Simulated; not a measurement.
Kinetic energies: the exact non-interacting value of the Kohn-Sham orbitals and orbital-free approximations, as 100 (|E| - |E exact|)/|E exact|, negative where the magnitude is too small. Species: C5+ 1s1; Rg [Rn] 5f14 6d10 7s1; Cs+ [Xe]. All-electron calculation, non-relativistic Kohn-Sham, PBE, spin-polarised, spherical densities, point nucleus. Program: a radial shooting solver on a logarithmic mesh with Libxc functionals. Every spin shell is full or empty, so the densities are truly spherical. Functionals are evaluated on that one density, not self-consistently.

functional           C5+       Rg      Cs+
exact (hartree)  17.9613  40074.9  7553.29
Thomas-Fermi       -8.35    -4.14    -5.17
von Weizsacker     0.00   -68.31   -59.72
TF + vW           +91.65   +27.55   +35.11
Perdew 92          +2.79    -0.61    -0.68
Thakkar            +2.46    -0.86    -0.63
Pearson            -2.32    -0.74    -0.91
LKT               +62.61   +14.08   +18.48
PG1               +55.29   +10.94   +14.49
DePristo-Kress     +2.92    -0.20    -0.13
Ernzerhof          +6.68    -0.45    -0.43

Run times: 3 timed runs behind this took 0.05 to 0.37 s of wall time each, on one thread (processor not recorded).
